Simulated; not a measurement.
C₁₄H₁₄N₂O₂Ti⁻, that is Ti(C5H4Me)2(NCO)2 with one electron more. The state is a doublet with charge -1. Geometry PBE-D4/def2-SVP; atoms count from 1.

```xyz
33

Ti   -0.0081   -0.2769    0.1472
C     1.0746   -0.2546   -1.9913
C     2.5560   -0.0405   -2.0663
C     0.3896   -1.5095   -1.8645
C    -1.0062   -1.2552   -1.8219
C    -1.2024    0.1579   -1.9302
C     0.0723    0.7659   -2.0418
H     2.8582    0.8059   -1.4165
H     2.8845    0.1867   -3.1057
H     3.1064   -0.9364   -1.7198
H     0.8757   -2.4868   -1.7634
H    -1.7931   -2.0094   -1.6981
H    -2.1651    0.6836   -1.9014
H     0.2697    1.8430   -2.0841
C    -1.7706    0.6335    1.4463
C    -2.2519    2.0297    1.1860
C    -2.2436   -0.5752    0.8437
C    -1.5166   -1.6822    1.3876
C    -0.6178   -1.1613    2.3596
C    -0.7600    0.2463    2.3908
H    -1.3939    2.7278    1.1109
H    -2.9223    2.3994    1.9945
H    -2.8194    2.0890    0.2353
H    -3.0422   -0.6351    0.0945
H    -1.6255   -2.7369    1.1065
H     0.1341   -1.7378    2.9085
H    -0.1434    0.9375    2.9756
N     1.6724   -1.3091    0.7265
C     2.7154   -1.8705    0.9445
O     3.7534   -2.4545    1.1645
N     1.0151    1.4750    0.5365
C     1.6427    2.4708    0.7957
O     2.2616    3.4797    1.0503
```

Single mean-field runs in def2-TZVP are fitted with def2-universal-jkfit. No other spin state of charge -1 was run.

Q: Estimate the Mulliken populations of the heavy atoms from the PBE0/def2-TZVP orbitals of the program.

A: 
```csv
atom,charge (e),spin (α − β),d electrons
Ti1,0.45,1.05,2.65
C2,0.08,0.01,–
C3,-0.45,0.00,–
C4,-0.13,0.00,–
C5,-0.19,-0.02,–
C6,-0.18,-0.01,–
C7,-0.14,-0.01,–
C15,0.10,0.01,–
C16,-0.45,0.00,–
C17,-0.25,-0.01,–
C18,-0.15,0.01,–
C19,-0.14,-0.02,–
C20,-0.14,-0.01,–
N28,-0.25,-0.06,–
C29,0.15,0.04,–
O30,-0.43,0.02,–
N31,-0.29,-0.06,–
C32,0.16,0.04,–
O33,-0.43,0.02,–
```
Mulliken values and Mayer orders depend strongly on the basis.

Q: Where does the spin sit?

A: Summed by element: Ti 1.05, C 0.01, H 0.01, N -0.12, O 0.04, of 1 unpaired in all. Largest on single atoms: Ti1 1.05, N28 -0.06, N31 -0.06.

Q: And the Mayer bond orders between bonded heavy atoms (over 0.3)?

A: Ti1–C17 0.33 (2.36 Å); Ti1–N28 0.71 (2.06 Å); Ti1–N31 0.67 (2.07 Å); C2–C3 0.92 (1.50 Å); C2–C4 1.28 (1.44 Å); C2–C7 1.29 (1.43 Å); C4–C5 1.34 (1.42 Å); C5–C6 1.25 (1.43 Å); C6–C7 1.35 (1.42 Å); C15–C16 0.92 (1.50 Å); C15–C17 1.25 (1.43 Å); C15–C20 1.26 (1.44 Å); C17–C18 1.25 (1.43 Å); C18–C19 1.34 (1.42 Å); C19–C20 1.40 (1.42 Å); N28–C29 2.30 (1.20 Å); C29–O30 1.91 (1.21 Å); N31–C32 2.29 (1.21 Å); C32–O33 1.92 (1.21 Å).
